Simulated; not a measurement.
He, 2 electrons, occupied as [He].

Calculated with a radial shooting solver on a logarithmic mesh with Libxc functionals: scalar-relativistic Kohn-Sham, PW91, spin-polarised, spherical densities, finite nucleus; Gaussian nuclear charge, rms radius 1.6755 fm.

Energy parts (hartree):
part                    energy
total                 -2.90014
kinetic                2.86327
electron-nucleus      -6.73812
Hartree                2.02923
exchange-correlation  -1.05452

Orbitals (lengths in bohr, moments of r in powers of bohr; <r^-3> diverges for s and p1/2; r(90%) holds 90 % of the orbital's charge):
\begin{tabular}{lrrrrrr}
orbital & occ. & eigenvalue (hartree) & <r^-3> & r(90%) & <r^4> & <r^2> \\ \hline
1s & 2 & -0.58328 & - & 1.74 & 4.656 & 1.253 \\
\end{tabular}

The highest occupied level is 1s at -15.872 eV. The density falls to 0.001 e/bohr^3 at r = 2.55 bohr. Summed over all electrons, <r^2> = 2.507 bohr^2, which gives a Langevin (diamagnetic) susceptibility term of -1.99 x 10^-6 cm^3/mol. For comparison, the ionisation energy in NIST's Atomic Spectra Database is 24.587 eV (measured). In exact Kohn-Sham theory the highest level is minus the ionisation energy, but local and semilocal functionals leave it too shallow, through self-interaction and a potential that decays too fast; potentials with the right tail come closer. The electron density at the nucleus is 3.709 e/bohr^3 (large components only).

Run on one thread of a shared host, so times are rough (Arm Neoverse V2): 0.12 s of CPU time, 0.12 s wall, 45 iterations on 2189 mesh points.
